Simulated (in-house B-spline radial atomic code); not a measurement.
Successive ionisation energies of protactinium; each step leads to the configuration of the next row (after the last: [He] 2s2 2p5). Dirac energy differences include first-order Breit, QED and recoil terms. NIST's values go from ground level to ground level; the uncertainty of those that are theory runs from under 0.1 % in few-electron ions to several per cent in heavy many-electron ones. Computed with an all-electron radial atomic-structure program (B-spline basis): Dirac-Hartree-Fock, average of the configuration, finite nuclei.

| ion | configuration | ionisation energy (eV) | tabulated value (eV) | tabulated kind | computed minus tabulated (eV) | highest orbital | largest mean radius (bohr) |
| --- | --- | --- | --- | --- | --- | --- | --- |
| Pa71+ | [Ar] 3d2 | 8658.2 | 8780 | tabulated theory | -122 | 3d5/2 | 0.14824 |
| Pa72+ | [Ar] 3d1 | 8841.0 | 8960 | tabulated theory | -119 | 3d5/2 | 0.14756 |
| Pa73+ | [Ne] 3s2 3p6 | 9786.0 | 9460 | tabulated theory | 326 | 3p3/2 | 0.14688 |
| Pa74+ | [Ne] 3s2 3p5 | 9950.2 | 9620 | tabulated theory | 330 | 3p3/2 | 0.14622 |
| Pa75+ | [Ne] 3s2 3p4 | 10115.4 | 9790 | tabulated theory | 325 | 3p3/2 | 0.14561 |
| Pa76+ | [Ne] 3s2 3p3 | 10281.7 | 9950 | tabulated theory | 332 | 3p3/2 | 0.14501 |
| Pa77+ | [Ne] 3s2 3p2 | 10449.0 | 11100 | tabulated theory | -651 | 3p3/2 | 0.14441 |
| Pa78+ | [Ne] 3s2 3p1 | 10617.3 | 11290 | tabulated theory | -673 | 3p3/2 | 0.14382 |
| Pa79+ | [Ne] 3s2 | 11659.6 | 11660 | tabulated theory | 0 | 3s1/2 | 0.13867 |
| Pa80+ | [Ne] 3s1 | 11836.2 | 11840 | tabulated theory | -4 | 3s1/2 | 0.13819 |
| Pa81+ | [He] 2s2 2p6 | 25893.0 | 24660 | tabulated theory | 1233 | 2p3/2 | 0.056654 |

Where is the largest jump?

From Pa80+ to Pa81+, by a factor of 2.19 (11836 to 25893 eV); the highest orbital goes from 3s1/2 to 2p3/2.

Where a p, d or f electron is removed, the computed value is a mean over both j, so it misses the tabulated one by a part of the spin-orbit splitting; averaging over terms and missing correlation add to the gap, relatively most at low charge.

Timing: 12 timed runs behind this needed 0.3 to 0.53 s of wall time each (median 0.41 s), on one thread (processor not recorded).
